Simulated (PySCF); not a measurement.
**NMR parameters of SnClI3**

SnClI3, ClI3Sn, point group C3v.

Geometry:
| atom | x (Å) | y (Å) | z (Å) |
| --- | --- | --- | --- |
| Sn1 | 0.012 | -0.021 | 0.020 |
| Cl2 | -0.006 | -0.049 | 2.359 |
| I3 | 2.556 | -0.045 | -0.795 |
| I4 | -1.214 | 2.200 | -0.803 |
| I5 | -1.274 | -2.196 | -0.842 |

GIAO calculations in PySCF on the PBE0-D3(BJ)/def2-SVP structure: isolated species, scalar relativity only through the core potential, equivalent atoms averaged; basis pcSseg-1 (def2-TZVP on I, def2-TZVP on Sn).

Problem. Give the isotropic shieldings (ppm) with KT2, PBE0.

Solution. 
```csv
atoms,environment,KT2,PBE0
Cl2,chlorine bonded to Sn,551,651
HOMO–LUMO gap (eV),–,2.50,4.33
```

Problem. And the chemical shifts, against references computed in the same way?

Solution. 
```
atoms  nucleus, reference  KT2  PBE0
  Cl2      $^{35}$Cl, HCl  392   292
```

Problem. Which part of the shielding of Cl2 depends on the functional?

Solution. Diamagnetic: KT2 1149, PBE0 1147 ppm; paramagnetic: KT2 -598, PBE0 -495 ppm. The diamagnetic part, set mainly by inner electrons, hardly moves; the paramagnetic part goes with low-lying magnetically allowed excitations and carries the spread.

I, Sn is described by an effective core potential, so it has no shielding of its own here; spin–orbit effects on the atoms bonded to it, which can be large, are absent, and the values of these neighbours are rough.

Time and hardware: of two timed runs behind this (inputs of 5 atoms), the shorter took 29 s of wall time and the longer 36 s, on one thread of AMD EPYC 9B45. The hosts were shared, so the times are rough.
